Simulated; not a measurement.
Neutral iridium, 77 electrons, occupied as [Xe] 4f14 5d7 6s2.

All-electron calculation, scalar-relativistic Kohn-Sham, SOGGA, spin-polarised, spherical densities, finite nucleus; open shells are filled with parallel spins first (spin-orbit coupling, left out, can overturn this in heavy ions); Fermi nuclear charge, rms radius 5.4032 fm. Program: a radial shooting solver on a logarithmic mesh with Libxc functionals.

Energy parts (eV):
total: -484866.37
kinetic: 538780.81
electron-nucleus: -1203116.58
Hartree: 188732.42
exchange-correlation: -9263.03

Orbitals (lengths in bohr, moments of r in powers of bohr; <r^-3> diverges for s and p1/2; r(max) is where P^2 peaks):
orbital  occ.  eigenvalue (eV)       <r^4>      <r>  <r^-3>   r(max)
1s up       1        -76072.60   4.816e-07  0.01745       -  0.01083
1s down     1        -76072.60   4.816e-07  0.01745       -  0.01083
2s up       1        -13308.81  0.00007131  0.07364       -  0.06232
2s down     1        -13308.63  0.00007131  0.07364       -  0.06232
2p up       3        -11567.12  0.00005704  0.06625   23030  0.05138
2p down     3        -11566.97  0.00005704  0.06625   23030  0.05138
3s up       1        -3112.487    0.002595   0.1905       -   0.1757
3s down     1        -3112.415    0.002595   0.1905       -   0.1757
3p up       3        -2602.948    0.002825   0.1913    5215   0.1745
3p down     3        -2602.869    0.002825   0.1913    5215   0.1745
3d up       5        -2040.779    0.002174   0.1733   657.3   0.1421
3d down     5        -2040.649    0.002174   0.1733   657.3   0.1421
4s up       1        -663.5592     0.05928   0.4235       -   0.3973
4s down     1        -663.3851     0.05928   0.4235       -   0.3973
4p up       3        -496.3511     0.07915   0.4507    1238   0.4175
4p down     3        -496.1844     0.07910   0.4506    1238   0.4175
4d up       5        -290.7194      0.1122   0.4786   135.3   0.4263
4d down     5        -290.5226      0.1119   0.4784   135.3   0.4263
5s up       1         -98.4026       1.695   0.9795       -   0.8916
5s down     1         -97.0578       1.670   0.9759       -   0.8893
4f up       7         -62.1600      0.2682   0.5361   24.96   0.3949
4f down     7         -61.8462      0.2621   0.5344   25.04   0.3948
5p up       3         -55.3308       3.257    1.136   197.2    1.005
5p down     3         -53.6472       3.222    1.131   200.1    1.001
5d up       5          -7.8746       23.94    1.701   10.81    1.302
6s up       1          -6.6861       138.8    2.836       -    2.369
5d down     2          -6.0507       29.64    1.749   10.56    1.299
6s down     1          -5.7310       171.7    2.966       -    2.439

The highest occupied level is 6s down at -5.731 eV. Summed over all electrons, <r^2> = 65.09 bohr^2, which gives a Langevin (diamagnetic) susceptibility term of -51.6 x 10^-6 cm^3/mol. The density falls to 0.001 e/bohr^3 at r = 4.51 bohr.

Time and hardware: the calculation behind this took 0.48 s of wall time on one thread (processor not recorded).
